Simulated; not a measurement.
Md LXXIV, configuration [Ar] 3d10. Calculated with a radial shooting solver on a logarithmic mesh with Libxc functionals: scalar-relativistic Kohn-Sham, SCAN, spin-polarised, spherical densities, finite nucleus; meta-GGA in the generalised Kohn-Sham scheme; Fermi nuclear charge, rms radius 5.89 fm (estimated from 0.836 A^(1/3) + 0.57 fm). Some entries of the table are withheld. Estimate them.

orbital,occ.,eigenvalue (hartree),<1/r> (bohr^-1),<r^2> (bohr^2)
1s,2,-5568.613,(1),0.0001986
2s,2,-1230.925,(2),0.002913
2p,6,-1021.803,27.35,0.002752
3s,2,-447.6714,12.94,(3)
3p,6,(4),10.91,0.01984
3d,10,-348.5122,(5),0.01640

Answer. 
(1) 1s <1/r> (bohr^-1): 146.8
(2) 2s <1/r> (bohr^-1): 34.78
(3) 3s <r^2> (bohr^2): 0.01807
(4) 3p eigenvalue (hartree): -389.6050
(5) 3d <1/r> (bohr^-1): 9.991

Cost: the run behind this took 0.15 s of wall time on one thread (processor not recorded).
